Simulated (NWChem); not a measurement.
System: GaH$_{2}$OClF$_{2}$; SMILES of its parts O.[F][Ga]([F])[Cl]

NWChem input:

```
start job
memory heap 200 mb stack 900 mb global 1100 mb
geometry units angstroms
  Ga     0.123173     0.035983     0.118135
  F      1.703905    -0.752854    -0.016866
  F     -0.296448     0.101431     1.837531
  Cl    -0.646509     1.311321    -1.307360
  O     -0.713914    -1.992430     0.152909
  H     -1.010638    -2.119379     1.065936
  H      0.033868    -2.588659     0.002527
end
basis spherical
  * library def2-svp
end
dft
  xc xpbe96 cpbe96
  disp vdw 4
  iterations 150
end
driver
  maxiter 120
end
task dft optimize
task dft freq
```

Excerpt of the output:

```
             Northwest Computational Chemistry Package (NWChem) 7.3.0
             --------------------------------------------------------

 C1  symmetry detected

                             Geometry "geometry" -> ""
                             -------------------------

 Output coordinates in angstroms (scale by  1.889725989 to convert to a.u.)

  No.       Tag          Charge          X              Y              Z
 ---- ---------------- ---------- -------------- -------------- --------------
    1 Ga                  31.0000    -0.00232490    -0.05063831     0.19030598
    2 F                    9.0000     1.42681193    -0.95420986     0.71976714
    3 F                    9.0000    -1.43145817    -0.96171735     0.70431076
    4 Cl                  17.0000    -0.00058296     1.97556006    -0.19107380
    5 O                    8.0000     0.00849334    -1.36470512    -1.56738982
    6 H                    1.0000    -0.75273091    -1.94971749    -1.44059210
    7 H                    1.0000     0.80858243    -1.90403017    -1.48822139

 Effective nuclear repulsion energy (a.u.)     505.1924476349

                                Z-matrix (autoz)
                                --------

 Units are Angstrom for bonds and degrees for angles

[...]

      ----------------------
      Optimization converged
      ----------------------

  Step       Energy      Delta E   Gmax     Grms     Xrms     Xmax
  ---- ---------------- -------- -------- -------- -------- --------
@    6   -2659.98107966 -3.1D-07  0.00008  0.00003  0.00057  0.00160
                                     ok       ok       ok       ok

                                Z-matrix (autoz)
                                --------

 Units are Angstrom for bonds and degrees for angles

[...]

 Rotational Constants
 --------------------
 A=   0.110977 cm-1  (  0.159668 K)
 B=   0.062669 cm-1  (  0.090164 K)
 C=   0.058191 cm-1  (  0.083722 K)

 Temperature                      =   298.15K
 frequency scaling parameter      =   1.0000

 Zero-Point correction to Energy  =   18.873 kcal/mol  (  0.030076 au)
 Thermal correction to Energy     =   23.763 kcal/mol  (  0.037869 au)
 Thermal correction to Enthalpy   =   24.355 kcal/mol  (  0.038813 au)

 Total Entropy                    =   88.641 cal/mol-K
   - Translational                =   41.099 cal/mol-K (mol. weight = 159.9019)
   - Rotational                   =   27.767 cal/mol-K (symmetry #  =        1)
   - Vibrational                  =   19.775 cal/mol-K

 Cv (constant volume heat capacity) =   23.939 cal/mol-K
   - Translational                  =    2.979 cal/mol-K
   - Rotational                     =    2.979 cal/mol-K
   - Vibrational                    =   17.980 cal/mol-K

[normal modes left out]

 ----------------------------------------------------------------------------
 Normal Eigenvalue ||           Projected Infra Red Intensities
  Mode   [cm**-1]  || [atomic units] [(debye/angs)**2] [(KM/mol)] [arbitrary]
 ------ ---------- || -------------- ----------------- ---------- -----------
    1       -0.000 ||    0.001920           0.044         1.872       0.405
    2       -0.000 ||    0.000603           0.014         0.588       0.127
    3       -0.000 ||    0.000051           0.001         0.050       0.011
    4        0.000 ||    0.000401           0.009         0.391       0.085
    5        0.000 ||    0.000291           0.007         0.284       0.062
    6        0.000 ||    0.002322           0.054         2.263       0.490
    7       75.609 ||    0.000112           0.003         0.109       0.024
    8      102.706 ||    0.006820           0.157         6.649       1.440
    9      137.666 ||    0.002113           0.049         2.060       0.446
   10      176.742 ||    0.049091           1.133        47.856      10.366
   11      194.465 ||    0.071916           1.659        70.107      15.185
   12      299.993 ||    0.078759           1.817        76.779      16.630
   13      344.551 ||    0.013228           0.305        12.896       2.793
   14      419.133 ||    0.055113           1.272        53.727      11.637
   15      599.530 ||    0.227783           5.255       222.054      48.097
   16      642.110 ||    0.012464           0.288        12.150       2.632
   17      659.975 ||    0.114248           2.636       111.375      24.124
   18      710.646 ||    0.063855           1.473        62.249      13.483
   19     1565.267 ||    0.071867           1.658        70.059      15.175
   20     3594.903 ||    0.066803           1.541        65.123      14.106
   21     3685.018 ||    0.154774           3.571       150.881      32.681
 ----------------------------------------------------------------------------
```

Level: PBE-D3(BJ)/def2-SVP.
